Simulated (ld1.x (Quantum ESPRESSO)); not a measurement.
## Building the PAW potential for plutonium (PBE, fully relativistic).

* Element: plutonium
* Generator: ld1.x (Quantum ESPRESSO) 7.5
* Type: PAW
* Functional: PBE
* Relativity: fully relativistic
* Frozen core: [Xe] 4f14
* Valence charge: 26
* Reference configuration: 5d10 5f6 6s2 6p6 6d1 7s1 7p0
* Partial waves: 6s (bound): rcut 2.10, rcutus 2.80 bohr; 7s (bound): rcut 2.10, rcutus 2.80 bohr; 6p (bound): rcut 3.15, rcutus 3.30 bohr; 7p (bound, empty): rcut 3.15, rcutus 3.30 bohr; 5d (bound): rcut 1.10, rcutus 1.30 bohr; 6d (bound): rcut 1.10, rcutus 1.30 bohr; 5f (bound): rcut 0.30, rcutus 0.40 bohr; 5f channel at 0.85 Ry: rcut 0.30, rcutus 0.40 bohr
* Local potential: all-electron potential smoothed inside 2.95 bohr (lloc = -1)
* Core correction: a·sin(br)/r model core, default radius (ld1.x builds one for every PAW set, though the input has nlcc=.false.)
* Augmentation charge: PSQ, radius 0.30 bohr

Open shells are filled in proportion to 2j + 1 (rel_dist='average').

All-electron outer shells of the reference configuration (PBE, scalar-relativistic, ld1.x):

| shell | level (eV) | outermost node (bohr) | outermost maximum (bohr) |
| --- | --- | --- | --- |
| 5s | -336.96 | 0.36 | 0.61 |
| 5p | -222.60 | 0.39 | 0.67 |
| 5d | -105.55 | 0.41 | 0.76 |
| 6s | -48.51 | 0.75 | 1.29 |
| 6p | -21.92 | 0.85 | 1.56 |
| 7s | -3.69 | 1.70 | 3.51 |
| 5f | -1.53 | 0.42 | 0.99 |
| 6d | -1.11 | 1.03 | 2.51 |
| 7p | -0.96 | 2.19 | 5.37 |

(1) Does the generator finish with these settings?

Results:

(1) No. ld1.x (Quantum ESPRESSO) 7.5 stopped with "compute_q_3bess: problem with the q_i coefficients": no Bessel wave vectors were found for the pseudised augmentation function at its matching radius. The 5f radius of 0.40 bohr lies inside the outermost node of the all-electron wave at 0.42 bohr. Before that it printed "qmax not found".

Timing: the calculation behind this lasted 0.52 s of wall time on one thread (processor not recorded).
